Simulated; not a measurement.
Exchange energies: the exact (Fock) value of the Kohn-Sham orbitals and density-functional approximations, as 100 (|E| - |E exact|)/|E exact|, negative where the magnitude is too small. Species: Ra [Rn] 7s2; In2+ [Kr] 4d10 5s1; Te4+ [Kr] 4d10 5s2; No+ [Rn] 5f14 7s1; Tc+ [Kr] 4d5 5s1. Calculated with a radial shooting solver on a logarithmic mesh with Libxc functionals: non-relativistic Kohn-Sham, exchange-only B88, spin-polarised, spherical densities, point nucleus. Every spin shell is full or empty, so the densities are truly spherical. Functionals are evaluated on that one density, not self-consistently.

| functional | Ra | In2+ | Te4+ | No+ | Tc+ |
|---|---|---|---|---|---|
| exact (hartree) | -401.264 | -153.332 | -167.576 | -511.572 | -124.172 |
| LDA | -3.69 | -4.90 | -4.80 | -3.36 | -5.15 |
| PBE | -0.37 | -0.43 | -0.42 | -0.29 | -0.41 |
| revPBE | -0.30 | -0.28 | -0.28 | -0.22 | -0.25 |
| RPBE | -0.27 | -0.23 | -0.23 | -0.19 | -0.19 |
| WC | -0.63 | -0.87 | -0.85 | -0.52 | -0.90 |
| AM05 | -3.51 | -4.56 | -4.47 | -3.20 | -4.77 |
| B86b | -0.04 | 0.00 | 0.00 | +0.02 | +0.03 |
| APBE | +0.19 | +0.31 | +0.31 | +0.24 | +0.37 |
| TPSS | -0.49 | -0.28 | -0.30 | -0.45 | -0.20 |

Timing: 5 timed runs behind this took 0.19 to 0.34 s of wall time each (median 0.2 s), on one thread (processor not recorded).
